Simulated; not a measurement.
# Molecular dynamics of C2H10OSi

input.yaml

```yaml
crystal:
  periodic: [false, false, false]
  atoms:
    - { symbol: Si, position_ang: [-0.7865, 0.8044, 0.9331] }
    - { symbol: C, position_ang: [-0.1981, -0.7818, -0.4337] }
    - { symbol: C, position_ang: [0.5107, -0.1381, -1.6167] }
    - { symbol: H, position_ang: [-1.801, 1.2971, -0.0433] }
    - { symbol: H, position_ang: [0.1204, 1.9473, 0.9531] }
    - { symbol: H, position_ang: [-1.6284, 0.3313, 2.0174] }
    - { symbol: H, position_ang: [0.4692, -0.6502, 0.7879] }
    - { symbol: O, position_ang: [0.6733, -0.2287, 1.975] }
    - { symbol: H, position_ang: [0.2494, -1.7754, -0.2652] }
    - { symbol: H, position_ang: [-1.2227, -1.0281, -0.705] }
    - { symbol: H, position_ang: [0.0187, 0.7866, -1.9039] }
    - { symbol: H, position_ang: [1.5447, 0.0947, -1.3746] }
    - { symbol: H, position_ang: [0.5151, -0.7947, -2.4887] }
    - { symbol: H, position_ang: [1.5352, 0.1357, 2.1646] }
magnetization:
  spin_polarized: true
basis:
  gaussian: { orbitals: STO-3G }
hamiltonian:
  xc: hf
md:
  timestep: 0.5
  n_steps: 150
  ensemble: nve
  temperature: 300.0
  initial_velocities: maxwell_boltzmann
  seed: 315038
```

Run as:

```bash
$ dft run input.yaml --threads 1 --pin off --max-ram 2048MiB --backend cpu --events-out ev --progress --plain --runs-dir out
```

It starts from a rough guess of a transition structure, not a stationary point.

Output, in part (one step line in 3, the closing report, with atoms numbered from 0):

```
md step     0: t =     0.00 fs  T =   300.0 K  F+E_penalty+E_count = -11969.66104269 eV  E_kin = 0.465336 eV  conserved = -11969.19570670 eV  (34 SCF iters)
md step     3: t =     1.50 fs  T =   649.4 K  F+E_penalty+E_count = -11970.20420942 eV  E_kin = 1.007277 eV  conserved = -11969.19693232 eV  (26 SCF iters)
md step     6: t =     3.00 fs  T =  1316.0 K  F+E_penalty+E_count = -11971.27790989 eV  E_kin = 2.041296 eV  conserved = -11969.23661393 eV  (26 SCF iters)
md step     9: t =     4.50 fs  T =   732.3 K  F+E_penalty+E_count = -11970.29354265 eV  E_kin = 1.135838 eV  conserved = -11969.15770441 eV  (26 SCF iters)
md step    12: t =     6.00 fs  T =  1684.4 K  F+E_penalty+E_count = -11971.85334710 eV  E_kin = 2.612650 eV  conserved = -11969.24069744 eV  (26 SCF iters)
md step    15: t =     7.50 fs  T =  1109.1 K  F+E_penalty+E_count = -11970.91537331 eV  E_kin = 1.720301 eV  conserved = -11969.19507234 eV  (28 SCF iters)
md step    18: t =     9.00 fs  T =  1177.2 K  F+E_penalty+E_count = -11971.02230844 eV  E_kin = 1.826022 eV  conserved = -11969.19628624 eV  (29 SCF iters)
md step    21: t =    10.50 fs  T =  2074.4 K  F+E_penalty+E_count = -11972.43215339 eV  E_kin = 3.217661 eV  conserved = -11969.21449268 eV  (27 SCF iters)
md step    24: t =    12.00 fs  T =  2108.7 K  F+E_penalty+E_count = -11972.49279516 eV  E_kin = 3.270789 eV  conserved = -11969.22200576 eV  (24 SCF iters)
md step    27: t =    13.50 fs  T =  2389.6 K  F+E_penalty+E_count = -11972.94397564 eV  E_kin = 3.706614 eV  conserved = -11969.23736192 eV  (24 SCF iters)
md step    30: t =    15.00 fs  T =  2289.8 K  F+E_penalty+E_count = -11972.76039215 eV  E_kin = 3.551765 eV  conserved = -11969.20862764 eV  (28 SCF iters)
md step    33: t =    16.50 fs  T =  1616.8 K  F+E_penalty+E_count = -11971.70306735 eV  E_kin = 2.507831 eV  conserved = -11969.19523630 eV  (29 SCF iters)
md step    36: t =    18.00 fs  T =  1866.7 K  F+E_penalty+E_count = -11972.09452655 eV  E_kin = 2.895450 eV  conserved = -11969.19907608 eV  (30 SCF iters)
md step    39: t =    19.50 fs  T =  2588.9 K  F+E_penalty+E_count = -11973.24201704 eV  E_kin = 4.015763 eV  conserved = -11969.22625406 eV  (27 SCF iters)
md step    42: t =    21.00 fs  T =  2218.8 K  F+E_penalty+E_count = -11972.63130166 eV  E_kin = 3.441688 eV  conserved = -11969.18961361 eV  (26 SCF iters)
md step    45: t =    22.50 fs  T =  2268.7 K  F+E_penalty+E_count = -11972.74110573 eV  E_kin = 3.519022 eV  conserved = -11969.22208341 eV  (25 SCF iters)
md step    48: t =    24.00 fs  T =  1971.5 K  F+E_penalty+E_count = -11972.26207940 eV  E_kin = 3.058056 eV  conserved = -11969.20402297 eV  (28 SCF iters)
md step    51: t =    25.50 fs  T =  1818.0 K  F+E_penalty+E_count = -11972.02039662 eV  E_kin = 2.819927 eV  conserved = -11969.20046927 eV  (30 SCF iters)
md step    54: t =    27.00 fs  T =  2172.2 K  F+E_penalty+E_count = -11972.57590690 eV  E_kin = 3.369313 eV  conserved = -11969.20659372 eV  (29 SCF iters)
md step    57: t =    28.50 fs  T =  2339.5 K  F+E_penalty+E_count = -11972.86070563 eV  E_kin = 3.628872 eV  conserved = -11969.23183337 eV  (33 SCF iters)
md step    60: t =    30.00 fs  T =  2182.9 K  F+E_penalty+E_count = -11972.59802724 eV  E_kin = 3.385935 eV  conserved = -11969.21209183 eV  (24 SCF iters)
md step    63: t =    31.50 fs  T =  2282.8 K  F+E_penalty+E_count = -11972.74522110 eV  E_kin = 3.540848 eV  conserved = -11969.20437360 eV  (24 SCF iters)
md step    66: t =    33.00 fs  T =  2043.3 K  F+E_penalty+E_count = -11972.37920142 eV  E_kin = 3.169339 eV  conserved = -11969.20986249 eV  (28 SCF iters)
md step    69: t =    34.50 fs  T =  1987.0 K  F+E_penalty+E_count = -11972.28005792 eV  E_kin = 3.082057 eV  conserved = -11969.19800094 eV  (28 SCF iters)
md step    72: t =    36.00 fs  T =  2455.7 K  F+E_penalty+E_count = -11973.02652382 eV  E_kin = 3.809086 eV  conserved = -11969.21743740 eV  (27 SCF iters)
md step    75: t =    37.50 fs  T =  2406.2 K  F+E_penalty+E_count = -11972.94034265 eV  E_kin = 3.732357 eV  conserved = -11969.20798608 eV  (26 SCF iters)
md step    78: t =    39.00 fs  T =  2277.5 K  F+E_penalty+E_count = -11972.73622519 eV  E_kin = 3.532621 eV  conserved = -11969.20360400 eV  (25 SCF iters)
md step    81: t =    40.50 fs  T =  2523.7 K  F+E_penalty+E_count = -11973.13616878 eV  E_kin = 3.914530 eV  conserved = -11969.22163908 eV  (27 SCF iters)
md step    84: t =    42.00 fs  T =  2199.5 K  F+E_penalty+E_count = -11972.61195174 eV  E_kin = 3.411755 eV  conserved = -11969.20019648 eV  (29 SCF iters)
md step    87: t =    43.50 fs  T =  2219.4 K  F+E_penalty+E_count = -11972.64725596 eV  E_kin = 3.442616 eV  conserved = -11969.20463982 eV  (29 SCF iters)
md step    90: t =    45.00 fs  T =  2389.6 K  F+E_penalty+E_count = -11972.92078921 eV  E_kin = 3.706499 eV  conserved = -11969.21429025 eV  (34 SCF iters)
md step    93: t =    46.50 fs  T =  2252.1 K  F+E_penalty+E_count = -11972.71713171 eV  E_kin = 3.493311 eV  conserved = -11969.22382105 eV  (25 SCF iters)
md step    96: t =    48.00 fs  T =  2218.1 K  F+E_penalty+E_count = -11972.64495872 eV  E_kin = 3.440572 eV  conserved = -11969.20438713 eV  (24 SCF iters)
md step    99: t =    49.50 fs  T =  2520.2 K  F+E_penalty+E_count = -11973.12334657 eV  E_kin = 3.909100 eV  conserved = -11969.21424614 eV  (27 SCF iters)
md step   102: t =    51.00 fs  T =  2256.1 K  F+E_penalty+E_count = -11972.69813670 eV  E_kin = 3.499438 eV  conserved = -11969.19869829 eV  (29 SCF iters)
md step   105: t =    52.50 fs  T =  2476.1 K  F+E_penalty+E_count = -11973.04597373 eV  E_kin = 3.840794 eV  conserved = -11969.20517975 eV  (29 SCF iters)
md step   108: t =    54.00 fs  T =  2737.1 K  F+E_penalty+E_count = -11973.46675537 eV  E_kin = 4.245536 eV  conserved = -11969.22121891 eV  (26 SCF iters)
md step   111: t =    55.50 fs  T =  2124.7 K  F+E_penalty+E_count = -11972.48212936 eV  E_kin = 3.295677 eV  conserved = -11969.18645216 eV  (26 SCF iters)
md step   114: t =    57.00 fs  T =  2538.1 K  F+E_penalty+E_count = -11973.16711922 eV  E_kin = 3.936897 eV  conserved = -11969.23022212 eV  (27 SCF iters)
md step   117: t =    58.50 fs  T =  2310.7 K  F+E_penalty+E_count = -11972.78873276 eV  E_kin = 3.584190 eV  conserved = -11969.20454305 eV  (28 SCF iters)
md step   120: t =    60.00 fs  T =  1977.6 K  F+E_penalty+E_count = -11972.26571465 eV  E_kin = 3.067530 eV  conserved = -11969.19818464 eV  (30 SCF iters)
md step   123: t =    61.50 fs  T =  2304.3 K  F+E_penalty+E_count = -11972.77578495 eV  E_kin = 3.574193 eV  conserved = -11969.20159161 eV  (27 SCF iters)
md step   126: t =    63.00 fs  T =  2692.0 K  F+E_penalty+E_count = -11973.41519180 eV  E_kin = 4.175603 eV  conserved = -11969.23958883 eV  (25 SCF iters)
md step   129: t =    64.50 fs  T =  2164.1 K  F+E_penalty+E_count = -11972.52970154 eV  E_kin = 3.356735 eV  conserved = -11969.17296671 eV  (24 SCF iters)
md step   132: t =    66.00 fs  T =  3012.0 K  F+E_penalty+E_count = -11973.90327275 eV  E_kin = 4.672043 eV  conserved = -11969.23122963 eV  (25 SCF iters)
md step   135: t =    67.50 fs  T =  2401.0 K  F+E_penalty+E_count = -11972.92334672 eV  E_kin = 3.724218 eV  conserved = -11969.19912859 eV  (28 SCF iters)
md step   138: t =    69.00 fs  T =  2153.3 K  F+E_penalty+E_count = -11972.53615884 eV  E_kin = 3.339995 eV  conserved = -11969.19616434 eV  (31 SCF iters)
md step   141: t =    70.50 fs  T =  2608.9 K  F+E_penalty+E_count = -11973.26094341 eV  E_kin = 4.046653 eV  conserved = -11969.21429021 eV  (28 SCF iters)
md step   144: t =    72.00 fs  T =  2312.6 K  F+E_penalty+E_count = -11972.80235934 eV  E_kin = 3.587161 eV  conserved = -11969.21519847 eV  (26 SCF iters)
md step   147: t =    73.50 fs  T =  2437.7 K  F+E_penalty+E_count = -11973.00210385 eV  E_kin = 3.781134 eV  conserved = -11969.22096955 eV  (26 SCF iters)
md step   150: t =    75.00 fs  T =  2669.2 K  F+E_penalty+E_count = -11973.35555473 eV  E_kin = 4.140186 eV  conserved = -11969.21536918 eV  (46 SCF iters)
Total energy: -11973.35555473 eV, -440.0127008044 hartree
Atom 0 at    -1.327181     1.044735     0.209083 Å, force    -0.262477    -0.671865     2.660327 eV/Å
Atom 1 at    -0.770440    -0.402367    -0.773578 Å, force     1.164247    -1.533537     0.941760 eV/Å
Atom 2 at     0.328758    -0.015799    -1.765359 Å, force    -1.288864     1.153374    -0.610356 eV/Å
Atom 3 at    -2.061743     2.139526    -0.160522 Å, force    -1.152961     0.917983    -1.583000 eV/Å
Atom 4 at    -0.321717     1.648152     0.970815 Å, force     1.358898     0.109277    -0.323483 eV/Å
Atom 5 at    -2.004618     0.435324     1.270755 Å, force    -1.031964    -0.282327     0.356234 eV/Å
Atom 6 at     1.277155    -1.110146     3.585122 Å, force    -1.525610    -0.017513     0.197513 eV/Å
Atom 7 at     2.226003    -0.969774     3.425263 Å, force     2.991965    -4.919822     1.149708 eV/Å
Atom 8 at    -0.362386    -1.054837     0.023949 Å, force     0.012363     0.541634    -0.786752 eV/Å
Atom 9 at    -1.530100    -1.032447    -1.222674 Å, force    -0.301104     0.600993    -0.300366 eV/Å
Atom 10 at    -0.201367     0.521856    -2.558681 Å, force     0.706054    -0.196253    -0.180643 eV/Å
Atom 11 at     0.979739     0.711383    -1.285118 Å, force     0.517497    -0.459064    -0.291921 eV/Å
Atom 12 at     0.867412    -0.842486    -2.203917 Å, force     0.278990    -0.180708     0.118386 eV/Å
Atom 13 at     2.565959    -1.984400     3.697837 Å, force    -1.467034     4.937827    -1.347407 eV/Å
Dipole moment:    -0.176430    -0.294006    -0.078346 e Å
```

All steps were run. The conserved energy stayed within 3.9 meV per atom of its start (net change -1.4 meV per atom), so there is no drift, though single steps change it by up to 56 meV in the whole system, a sign of fast motions only just resolved. The system heated up, since it started high on the potential surface and ran downhill. A run of 0.075 ps of so small a system gives no equilibrium averages. The orbitals stay closed-shell, which can raise the energy where a bond breaks towards radicals; this wasn't checked here. Limits of this set-up: minimal basis.

The step under study would form Si1–O8, C2–H7 and break Si1–C2, H7–O8. These pairs go: Si1–O8 2.07 → 5.20 Å, C2–H7 1.40 → 4.87 Å, Si1–C2 2.17 → 1.84 Å, H7–O8 1.28 → 0.97 Å. In the last frame they stand as before the step (other bonds may differ from the relaxed reactants and products). It ends as C2H8Si + H2O. Pairs count as bonded within 1.25 times the sum of covalent radii (0.12 Å more for H–H).

Last frame:

```xyz
14
Properties=species:S:1:pos:R:3
Si -1.327 1.045 0.209
C -0.770 -0.402 -0.774
C 0.329 -0.016 -1.765
H -2.062 2.139 -0.161
H -0.322 1.648 0.971
H -2.005 0.435 1.271
H 1.277 -1.110 3.585
O 2.226 -0.970 3.425
H -0.362 -1.055 0.024
H -1.530 -1.032 -1.223
H -0.201 0.522 -2.559
H 0.980 0.711 -1.285
H 0.867 -0.843 -2.204
H 2.566 -1.984 3.698
```

The run took 92 s on 1 thread of Intel(R) Xeon(R) 6975P-C (Granite Rapids), with other jobs on the host, peak memory 0.11 GiB.
